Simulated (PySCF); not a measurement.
Finite-field polarisability of Al⁺ (aluminium, charge +1)

[Ne] 3s2, closed-shell 1S. All numbers are calculated (PySCF 2.14, scalar relativity by spin-free X2C-1e, in aug-cc-pCVTZ-DK (8s7p5d3f, 75 functions)). Frozen: [Ne]. Energy changes in a uniform field (μhartree):

```csv
axis,F (au),HF,MP2,CCSD,CCSD(T)
x,0.0028,-102.257,-98.536,-97.036,-97.036
x,0.0056,-409.128,-394.242,-388.240,-388.240
```

Derive α along x at CCSD(T) from the two fields.

With ΔE = −αF²/2 − γF⁴/24, α = −(16 ΔE(F) − ΔE(2F))/(6F²) = 24.75 bohr³.

And the mean polarisability at each level?

HF 26.08, MP2 25.13, CCSD 24.75, CCSD(T) 24.75 bohr³.
